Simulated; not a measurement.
Dispersion coefficients C6 (hartree bohr^6) between ground-configuration atoms and ions, from the Casimir-Polder integral (3/pi) of alpha_A(iw) alpha_B(iw). Method: scalar-relativistic Kohn-Sham, LDA (Slater exchange, Perdew-Wang correlation), spin-polarised, spherical densities, finite nucleus; open shells are filled with parallel spins first (spin-orbit coupling, left out, can overturn this in heavy ions); Fermi nuclear charge, rms radius of each element as measured or else 0.836 A^(1/3) + 0.57 fm; computed with a radial shooting solver on a logarithmic mesh with Libxc functionals. Response by self-consistent Sternheimer equations with the Hartree and adiabatic LDA kernel, the relativistic mass of each level held fixed and spin-orbit coupling left out. For heavy and open-shell atoms this level of theory can miss by tens of per cent.

C6,Cf,B,Zr,Si+,Mo+,Ir3+
Cf,1700,,,,,
B,435.8,117.7,,,,
Zr,1602,411.2,1512,,,
Si+,386.3,106.8,363.5,98.51,,
Mo+,460.0,126.9,429.6,118.2,146.2,
Ir3+,191.8,54.83,175.4,53.44,70.37,39.19

Static polarisabilities (bohr^3): Cf ([Rn] 5f10 7s2) 118.4, B ([He] 2s2 2p1) 23.96, Zr ([Kr] 4d2 5s2) 111.4, Si+ ([Ne] 3s2 3p1) 18.82, Mo+ ([Kr] 4d5) 22.34, Ir3+ ([Xe] 4f14 5d6) 6.846. The combination rule 2 Ca Cb / ((alpha_b/alpha_a) Ca + (alpha_a/alpha_b) Cb) gives 1603 for Zr-Cf, against 1602 from the integral.

Cost: 6 timed runs behind this needed 0.19 to 5.2 s of wall time each (median 0.98 s), on one thread (processor not recorded).
